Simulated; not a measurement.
Reactions of C2H8OSi2 (`C=C[SiH2]O[SiH3]`).

Calculated with an electronic-structure code (gas phase, PBE0-D4/def2-TZVP geometries, no zero-point term in ΔE). CCSD(T)/CBS is the MP2 limit (def2-TZVPP, def2-QZVPP) plus CCSD(T) − MP2 in def2-TZVPP, frozen cores. This one scheme is used for every species, atoms too. DFT in def2-TZVPP. Open shells (•) are unrestricted, without spin–orbit coupling. Spin–orbit coupling would lower the free atoms: a little for C, O, Si. For As outer-core shells are correlated without core-valence functions, so the limit isn't a true one: a few kJ/mol of doubt a bond, and 10 to 20 or more in all where bonds break to atoms. Scalar relativity is left out up to krypton. One conformer a species, not always the lowest.

```csv
reaction,CCSD(T)/CBS(def2) (kJ/mol)
`C=C[SiH2]O[SiH3]` + `F[SiH](F)S` → `C=C[SiH2]S[SiH](F)F` + `O[SiH3]`,40
`C=C[SiH2]O[SiH3]` → 2 C• + 8 H• + O• + 2 Si•,4813
`C=C[SiH2]O[SiH3]` + `S[SiH](Cl)Cl` → `C=C[SiH2]S[SiH](Cl)Cl` + `O[SiH3]`,37
`C=C[SiH2]O[SiH3]` + `O[SiH3]` → `O[SiH2][SiH2]O[SiH3]` + `C=C`,22
`C=C[SiH2]O[SiH3]` + H₂ → `C=C[SiH3]` + `O[SiH3]`,94
`C=C[SiH2]O[SiH3]` + `CN[SiH2]F` → `CN([SiH3])[SiH2]F` + `C=C[SiH2]O`,55
`C=C[SiH2]O[SiH3]` + NH₃ → `N[SiH2]O[SiH3]` + `C=C`,?
`C=C[SiH2]O[SiH3]` + `CCO` → `C=COCC` + `[SiH3]O[SiH3]`,?
`C=C[SiH2]O[SiH3]` → `C=C[SiH2][O]`• + `[SiH3]`•,?
`C=C[SiH2]O[SiH3]` + `[AsH3]` → `C=C[SiH2][AsH2]` + `O[SiH3]`,79
```

(1) Fill in the missing values. (Best estimate.)

Largest T1 diagnostic: 0.018, for `C=C[SiH2][O]`•.

## Answers

(1) The calculation gave: `C=C[SiH2]O[SiH3]` + NH₃ → `N[SiH2]O[SiH3]` + `C=C`: -58.7 kJ/mol; `C=C[SiH2]O[SiH3]` + `CCO` → `C=COCC` + `[SiH3]O[SiH3]`: +48.4 kJ/mol; `C=C[SiH2]O[SiH3]` → `C=C[SiH2][O]`• + `[SiH3]`•: +561.3 kJ/mol.

Wall-clock times of runs on species here (2 to 13 atoms): PBE0-D4/def2-TZVPP single point (22 runs), 0.05 to 8.5 s each on 2 to 4 threads, plus one NVIDIA H100 GPU for 2 of the runs; PBE0-D4/def2-TZVP vibrational analysis (18 runs), 0.15 s to 4 min each on 2 to 4 threads. They ran on various AMD EPYC, Arm Neoverse and Intel Xeon processors (where recorded). Some hosts and some GPUs were shared with other jobs. The program was a development build.
